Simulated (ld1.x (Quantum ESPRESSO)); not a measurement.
# LDA (PZ) PAW dataset for Mo (Z = 42), scalar-relativistic all-electron reference.

| Item | Value |
| --- | --- |
| Element | molybdenum (Mo) |
| Generator | ld1.x (Quantum ESPRESSO) 7.5 |
| Type | PAW |
| Functional | LDA (PZ) |
| Relativity | scalar-relativistic |
| Frozen core | [Kr] |
| Valence charge | 6 |
| Reference configuration | 4d5 5s0.5 5p0 (charge +0.5) |
| Partial waves | 5s (bound): rcut 1.85, rcutus 2.55 bohr; 5s channel at 2.7 Ry: rcut 1.85, rcutus 2.55 bohr; 5p (bound, empty): rcut 3.05, rcutus 3.45 bohr; 5p channel at 0.4 Ry: rcut 3.05, rcutus 3.45 bohr; 4d (bound): rcut 1.75, rcutus 2.25 bohr; 4d channel at 1.15 Ry: rcut 1.75, rcutus 2.25 bohr |
| Local potential | all-electron potential smoothed inside 3.00 bohr (lloc = -2) |
| Core correction | Bessel-smoothed model core inside 2.15 bohr |
| Augmentation charge | PSQ, inside the norm-conserving radii |

All-electron outer shells of the reference configuration (LDA (PZ), scalar-relativistic, ld1.x):

```json
{"shell": "4p", "level (eV)": "-41.87", "outermost node (bohr)": "0.52", "outermost maximum (bohr)": "1.06"}
{"shell": "4d", "level (eV)": "-7.16", "outermost node (bohr)": "0.53", "outermost maximum (bohr)": "1.38"}
{"shell": "5s", "level (eV)": "-7.16", "outermost node (bohr)": "1.34", "outermost maximum (bohr)": "2.86"}
{"shell": "5p", "level (eV)": "-3.53", "outermost node (bohr)": "1.54", "outermost maximum (bohr)": "3.71"}
```

**Question.** Does this generation succeed?

**Answer.** No. ld1.x (Quantum ESPRESSO) 7.5 stopped with "new_paw_hamiltonian: negative rho": the spherical valence density built from the smooth waves and the augmentation charge turned negative at some radius.

Time and hardware: the calculation behind this lasted 0.15 s of wall time on one thread (processor not recorded).
